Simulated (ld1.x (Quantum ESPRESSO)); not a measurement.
**Transferability test, TM semilocal potential for tin (Sn)**

Sn, norm-conserving Troullier–Martins (semilocal form), made with ld1.x (Quantum ESPRESSO) 7.5 (PBEsol, scalar-relativistic). Core [Ar] 3d10, reference 4s2 4p6 4d10 5s2 5p2. Waves: 4s (bound): rc 1.10 bohr; 4p (bound): rc 1.55 bohr; 4d (bound): rc 1.00 bohr. Local part: the d channel. Core correction: a·sin(br)/r model core, default radius (core density twice the valence density).

Occupied shells without a wave of their own: 5p, 5s. They enter only through the test configuration that unscreens the potential, and ld1.x also counts them in the model core charge.

Energies are relative to the spin-unpolarised reference configuration 4s2 4p6 4d10 5s2 5p2; without spin polarisation the order of configurations can differ from experiment.

ld1.x takes every shell without a wave as core, so the model core holds the 5p, 5s electrons as well and exchange and correlation see them twice. This cancels in the reference configuration, but the file is broken for other ones, and its errors say nothing about a proper core correction.

```
 valence configuration  charge  ΔE all-electron (eV)  error AE − PS (meV)
  4s2 4p6 4d10 5s2 5p1      +1                 6.898                 -745
  4s2 4p6 4d10 5s2 5p0      +2                20.869                -2206
  4s2 4p6 4d10 5s1 5p0      +3                51.884                -4761
   4s2 4p6 4d9 5s2 5p3       0                24.400                 +631
  4s2 4p6 4d10 5s0 5p4       0                14.247                 -952
4s2 4p6 4d10 5s2 5p2.3    -0.3                -0.852                 +102
4s2 4p6 4d10 5s2 5p1.5    +0.5                 2.626                 -291
```

Levels in the configuration 4s2 4p6 4d10 5s2 5p2.3:

```csv
level,all-electron (eV),pseudo (eV)
4s,-131.723,-131.550
4p,-87.543,-87.370
4d,-23.773,-23.604
5s,-8.695,-9.409
5p,-2.001,-2.255
```

These tests converged, but a pseudo level misses the all-electron one widely, so the file describes the atom poorly there or has found another state: 4s2 4p6 4d10 5s2 5p0: 5s by 2.2 eV; 4s2 4p6 4d10 5s1 5p0: 5s by 3.0 eV.

The potential misses its own reference levels by up to 0.9 eV.

The calculation behind this took 1.2 s of wall time on one thread (processor not recorded).
